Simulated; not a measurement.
# Insertion of a multiple bond into an element–hydrogen or element–carbon bond (the π bond opens)

Start structure (C₃H₁₀Si, singlet), relaxed at PBE0-D4/def2-TZVP:

| atom | x (Å) | y (Å) | z (Å) |
| --- | --- | --- | --- |
| Si1 | -2.0958 | -0.9542 | 0.3004 |
| H2 | -2.1034 | 0.5283 | 0.2280 |
| H3 | -1.1998 | -1.5047 | -0.7469 |
| H4 | -3.4764 | -1.4551 | 0.0636 |
| H5 | -1.6458 | -1.3956 | 1.6432 |
| C6 | 1.3702 | -0.2087 | 0.9885 |
| C7 | 1.0663 | 0.8557 | 0.2581 |
| C8 | 1.0762 | 0.9047 | -1.2299 |
| H9 | 1.3435 | -0.1807 | 2.0715 |
| H10 | 1.6590 | -1.1481 | 0.5264 |
| H11 | 0.7812 | 1.7745 | 0.7674 |
| H12 | 0.0877 | 1.1699 | -1.6188 |
| H13 | 1.7702 | 1.6696 | -1.5919 |
| H14 | 1.3669 | -0.0555 | -1.6598 |

The step: C₃H₆ (C=CC) + SiH₄ → C₃H₁₀Si (CCC[SiH3]); bonds formed: Si1–C6, H2–C7; bonds broken: Si1–H2. Basis: def2-TZVPP and def2-QZVPP; cores frozen in the correlated methods. Extrapolation: Hartree–Fock as exp(−7.88 √X), correlation as X^−2.97. Energies below are by CCSD(T) at an estimated basis limit (MP2 extrapolated from triple and quadruple zeta, plus CCSD(T) − MP2 in triple zeta).

(1) What are the electronic barrier and the energy of the step, from the start structure to the end structure? (To be estimated.)

The T1 diagnostic stays at or below 0.018.

Answers

(1) The calculation gives: Barrier 214.3 kJ/mol; step energy -115.2 kJ/mol (downhill); reverse barrier, their difference, 329.5 kJ/mol. Barrier and step energy count from the start structure, the reverse barrier from the end structure.

The saddle point: One imaginary mode of 947i cm⁻¹.
```
  pair  start (Å)  saddle (Å)  end (Å)
Si1–C6       3.61        2.13     1.88
 H2–C7       3.19        1.70     1.10
Si1–H2       1.48        1.59     3.07
```

Zero-point energy (harmonic, PBE0-D4): ZPE is 294.3 kJ/mol at the start and 298.3 kJ/mol at the saddle, so the barrier goes from 214.3 to 218.3 kJ/mol.

For scale, one of the runs: CCSD(T)/def2-TZVPP, 275 basis functions (an equivalent command: `dft run in.yaml --threads 4`). The run took 2.8 min on 4 CPU threads (shared host), with 7.4 GiB of host memory at its peak.
